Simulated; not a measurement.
Results of a calculation; reference values are marked as such.
Problem. The mean radii <r> (bohr) of the occupied orbitals of an atom or ion are listed with their occupations. Code: a radial shooting solver on a logarithmic mesh with Libxc functionals. Model: scalar-relativistic Kohn-Sham, LDA (Slater exchange, VWN5 correlation), spin-polarised, spherical densities, finite nucleus; Fermi nuclear charge, rms radius of each element as measured or else 0.836 A^(1/3) + 0.57 fm.

| orbital | occ. | <r> |
|---|---|---|
| 1s up | 1 | 0.01221 |
| 1s down | 1 | 0.01221 |
| 2s up | 1 | 0.05118 |
| 2s down | 1 | 0.05118 |
| 2p up | 3 | 0.04874 |
| 2p down | 3 | 0.04874 |
| 3s up | 1 | 0.1323 |
| 3s down | 1 | 0.1323 |
| 3p up | 3 | 0.1382 |
| 3p down | 3 | 0.1382 |
| 3d up | 5 | 0.1262 |
| 3d down | 5 | 0.1262 |
| 4s up | 1 | 0.2842 |
| 4s down | 1 | 0.2842 |
| 4p up | 3 | 0.3094 |
| 4p down | 3 | 0.3093 |
| 4d up | 5 | 0.3197 |
| 4d down | 5 | 0.3196 |
| 4f up | 7 | 0.3097 |
| 4f down | 7 | 0.3095 |
| 5s up | 1 | 0.5757 |
| 5s down | 1 | 0.5744 |
| 5p up | 3 | 0.6496 |
| 5p down | 3 | 0.6478 |
| 5d up | 5 | 0.7404 |
| 5d down | 5 | 0.7377 |
| 6s up | 1 | 1.152 |
| 6s down | 1 | 1.155 |
| 6p up | 2 | 1.325 |
| 5f up | 6 | 0.9207 |

Name the element and its charge. Open shells, if any, are filled with parallel spins first.

Solution. Z = 99, einsteinium, charge +11: Es11+ in [Hg] 5f6 6p2. The 1s radius gives Z: for a bare nucleus <r> = (2 gamma + 1)/(2Z) with gamma = sqrt(1 - (Z/c)^2), 0.01203 bohr for Z = 99, and screening makes it slightly larger (0.01221 here). The occupations add up to 88, and the charge is Z minus that.

The calculation behind this took 0.33 s (wall time) on one thread (processor not recorded).
